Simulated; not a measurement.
`P[SiH]1CN1` and `C=C[SiH]1CN1` differ in one atom or group.

PBE0-D4/def2-TZVP geometries, multiplicity 1. Each molecule was computed in one conformer, which needn't be the lowest.

```tsv
property	`P[SiH]1CN1`
HOMO energy (PBE0/def2-TZVPP) / eV	-6.74
HOMO–LUMO gap (PBE/def2-TZVPP) / eV	4.59
LUMO energy (PBE/def2-TZVPP) / eV	-0.90
LUMO energy (PBE0/def2-TZVPP) / eV	-0.07
HOMO energy (B3LYP/def2-TZVPP) / eV	-6.50
size of the dipole moment (ωB97M-V/def2-TZVPP) / D	0.99
```

Q: What does the change do to each property? (An estimate is asked.)

A: The calculation gave: 
| property | `C=C[SiH]1CN1` | shift |
| --- | --- | --- |
| HOMO energy (PBE0/def2-TZVPP) / eV | -6.56 | 0.18 |
| HOMO–LUMO gap (PBE/def2-TZVPP) / eV | 3.50 | -1.09 |
| LUMO energy (PBE/def2-TZVPP) / eV | -1.84 | -0.94 |
| LUMO energy (PBE0/def2-TZVPP) / eV | -0.91 | -0.84 |
| HOMO energy (B3LYP/def2-TZVPP) / eV | -6.33 | 0.17 |
| size of the dipole moment (ωB97M-V/def2-TZVPP) / D | 1.99 | 1.00 |

With PBE0 the HOMO rises by 0.18 eV and the LUMO falls by 0.84 eV, so the gap narrows by about 1.02 eV. PBE moves the HOMO by 0.15 eV and ωB97M-V by 0.18 eV. Dipoles are sizes alone; their direction can turn.

B3LYP here is the variant with VWN-RPA as its local correlation; programs differ in this.

Positive LUMOs are unbound, so they and the gaps depend on the basis.

Wall-clock times of runs on species here (10 to 12 atoms): PBE0-D4/def2-TZVPP single point (2 runs), 2.3 to 4.2 s each on 2 to 4 threads; PBE0-D4/def2-TZVP vibrational analysis, 3.3 min on 2 threads. They ran on Arm Neoverse V1 or Intel Xeon Platinum 8488C. The hosts were shared with other jobs. The program was a development build.
